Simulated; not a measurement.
Program: an electronic-structure code. Geometries: PBE0-D4/def2-TZVP. ΔE: electronic, gas phase. CBS: MP2 limit from def2 TZ/QZ plus the TZ coupled-cluster correction, frozen cores. Functionals use def2-TZVPP. For Ga outer-core shells are correlated without core-valence functions, which leaves a few kJ/mol of doubt a bond. Scalar relativity is left out up to krypton. Each species was taken in one conformer, which may not be the lowest.

Consider the redistribution: `F[CH]([SiH3])[GaH2]` + `CB(O)F` → `CB(O)[SiH3]` + `F[CH](F)[GaH2]`.

(1) Is it downhill or uphill in electronic energy at CCSD(T)/CBS, and by how much? (Best estimate.)

(2) What do these levels give: PBE-D4, BLYP-D4, B97M-V, BHLYP-D4, ωB97X-V, PBE-QIDH, BLYP, r2SCANh, CAM-B3LYP, CCSD(T)/def2-SVP, MP2/def2-TZVPP, HF/CBS(def2)? (Best estimate.)

Largest T1 diagnostic among the species: 0.013.

## Answers

(1) The calculation gave: Uphill: ΔE = +2.44 eV.

(2) The calculation gave: PBE-D4 2.18, BLYP-D4 2.26, B97M-V 2.37, BHLYP-D4 2.46, ωB97X-V 2.29, PBE-QIDH 2.41, BLYP 2.23, r2SCANh 2.37, CAM-B3LYP 2.36, CCSD(T)/def2-SVP 2.35, MP2/def2-TZVPP 2.51, HF/CBS(def2) 2.47 eV.

From PBE to PBE0 (25 % exact exchange), in def2-TZVPP and without D4, ΔE moves by +0.10 eV. At CCSD(T), def2-SVP lies −0.09 eV from the extrapolated value and def2-TZVPP −0.05 eV.

Wall times of runs on species here (7 to 11 atoms): BLYP-D4/def2-TZVPP single point (4 runs), 1.9 to 3.6 s each; CCSD(T)/def2-TZVPP single point (4 runs), 79 s to 9.5 min each. They ran on 2 threads of various Arm Neoverse and Intel Xeon processors (where recorded). Some hosts were shared, and the program was a development build.
